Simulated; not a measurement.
Input (CCSD(T)/def2-SVPD):

Input:
```yaml
crystal:
  periodic: [false, false, false]
  atoms:
    - {symbol: Pb, position_ang: [-0.00000000, -0.00000000, -0.40746333]}
    - {symbol: Cl, position_ang: [0.00000000, 0.00000000, 1.96541136]}
basis:
  gaussian:
    orbitals: def2-SVPD
total_charge: 1
magnetization: {spin_polarized: false}
correlation: {method: ccsd_t, electrons: outside_noble_gas}
output: {forces: true}
```

Output:

```
Functional definition: HF
integrals: 0.03 GiB planned
666 factors; integrals over basis functions are off by at most 1.5e-4 eV
mean field: 0.15 GiB planned
mean field evaluation 1: about -17710.9342 eV, gradient 3.3e1 eV
mean field evaluation 2: about -17710.9893 eV, gradient 3.3e1 eV
mean field evaluation 4: about -17714.7099 eV, gradient 1.8e0 eV
mean field evaluation 8: about -17714.7500 eV, gradient 1.8e-1 eV
mean field evaluation 16: about -17710.9342 eV, gradient 3.3e1 eV
mean field -17714.75040906 eV, -651.0050700440 hartree, gradient 1.9e-6 eV, S^2 0.000000; 0 other end points of the search recorded, 0 dependent functions left out
14 core orbitals not correlated
reference -17714.75040906 eV, -651.0050700440 hartree; 5, 5 occupied and 40, 40 virtual orbitals, 666 factors
densities: 0.12 GiB planned
second order -5.04795723 eV of doubles, -0.00000000 eV of singles
coupled cluster: 0.10 GiB planned
cycle   1  -5.35068358 eV  change   -3.0e-1 eV  update   7.4e-2
cycle   2  -5.48768546 eV  change   -1.4e-1 eV  update   2.4e-2
cycle   3  -5.53575670 eV  change   -4.8e-2 eV  update   1.7e-2
cycle   4  -5.53250074 eV  change    3.3e-3 eV  update   5.2e-3
cycle   5  -5.53126036 eV  change    1.2e-3 eV  update   2.0e-3
cycle   6  -5.53142676 eV  change   -1.7e-4 eV  update   6.3e-4
cycle   7  -5.53145070 eV  change   -2.4e-5 eV  update   1.6e-4
cycle   8  -5.53146747 eV  change   -1.7e-5 eV  update   5.0e-5
cycle   9  -5.53146516 eV  change    2.3e-6 eV  update   1.6e-5
cycle  10  -5.53146088 eV  change    4.3e-6 eV  update   4.6e-6
perturbative correction -0.18763814 eV, -0.0068955744 hartree
the calculation of the forces begins
Total energy: -17720.46950808 eV, -651.2152430563 hartree
Atom 0 at    -0.000000    -0.000000    -0.407463 Å, force     0.000000    -0.000000    -0.874653 eV/Å
Atom 1 at     0.000000     0.000000     1.965411 Å, force    -0.000000    -0.000000     0.874653 eV/Å
Dipole moment:    -0.000000     0.000000    -0.645987 e Å
```
